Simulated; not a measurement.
Calculated with an electronic-structure code (gas phase, PBE0-D4/def2-TZVP geometries, no zero-point term in ΔE). CCSD(T)/CBS is the MP2 limit (def2-TZVPP, def2-QZVPP) plus CCSD(T) − MP2 in def2-TZVPP, frozen cores. Functionals use def2-TZVPP. Elements past krypton have def2 core potentials. For I outer-core shells are correlated without core-valence functions, which leaves a few kJ/mol of doubt a bond. Scalar relativity is left out up to krypton. One conformer a species, not always the lowest.

Consider the formal exchange of groups at a C–I bond: `CC(C)I` + `[F][ZnH]` → `C[CH](C)[Zn][F]` + HI.

`CC(C)I`:

```xyz
11

C     0.407    0.328   -1.188
C    -0.531    0.112   -0.025
C     0.093   -0.650    1.119
I    -1.250    2.032    0.691
H    -0.071    0.875   -2.001
H     1.297    0.880   -0.879
H     0.730   -0.646   -1.573
H    -1.452   -0.369   -0.354
H     0.972   -0.130    1.505
H    -0.608   -0.796    1.942
H     0.412   -1.635    0.761
```

`[F][ZnH]`:

```xyz
3

F    -0.527   -0.937   -1.276
Zn    0.026    0.045    0.062
H     0.501    0.892    1.214
```

`C[CH](C)[Zn][F]`:

```xyz
12

C    -0.415   -0.176    1.318
C     0.408   -0.118    0.036
C    -0.356   -0.719   -1.139
Zn    1.038    1.679   -0.346
F     1.612    3.305   -0.691
H     0.136    0.189    2.188
H    -1.334    0.413    1.241
H    -0.718   -1.209    1.532
H     1.321   -0.705    0.187
H     0.238   -0.749   -2.056
H    -1.271   -0.161   -1.359
H    -0.659   -1.749   -0.912
```

HI:

```xyz
2

I     0.761   -0.143    0.221
H    -0.761    0.143   -0.221
```

| level | ΔE (kJ/mol) | difference from CCSD(T)/CBS |
| --- | --- | --- |
| ωB97M-V | 4.1 | -3.8 |
| BLYP | -3.0 | -10.9 |
| PBE0 | 0.5 | -7.4 |
| r2SCANh | 3.5 | -4.4 |
| r2SCAN0 | 4.2 | -3.7 |
| BHLYP | 3.5 | -4.4 |
| CCSD/def2-SVP | -8.7 | -16.6 |
| CCSD(T)/def2-TZVPP | 4.7 | -3.2 |
| HF/CBS(def2) | 13.2 | 5.3 |
| CCSD/CBS(def2) | 6.9 | -1.0 |
| CCSD(T)/CBS | 7.9 | 0 |

Largest T1 diagnostic among the species: 0.018.

At CCSD(T), def2-SVP lies −15.7 kJ/mol from the extrapolated value and def2-TZVPP −3.2 kJ/mol. From BLYP to BHLYP (50 % exact exchange), in def2-TZVPP and without D4, ΔE moves by +6.5 kJ/mol.

CCSD(T)/CBS has its own doubt, a few kJ/mol and more with outer-core shells, so smaller differences from it don't rank the levels.

Wall times of runs on species here (2 to 12 atoms): PBE0-D4/def2-TZVPP single point (4 runs), 0.35 to 6 s each on 2 to 8 threads; CCSD(T)/def2-SVP single point (2 runs), 0.35 to 5.5 s each on 2 to 4 threads; B97M-V/def2-TZVPP single point (4 runs), 0.9 to 11 s each on 2 to 8 threads; PBE0-D4/def2-TZVP relaxation (4 runs), 2 to 19 s each on 2 to 8 threads; MP2/def2-QZVPP single point, 17 s on 4 threads; CCSD(T)/def2-TZVPP single point (2 runs), 0.8 s to 2.6 min each on 2 to 4 threads. They ran on various AMD EPYC and Arm Neoverse processors (where recorded). Some hosts were shared, and the program was a development build.
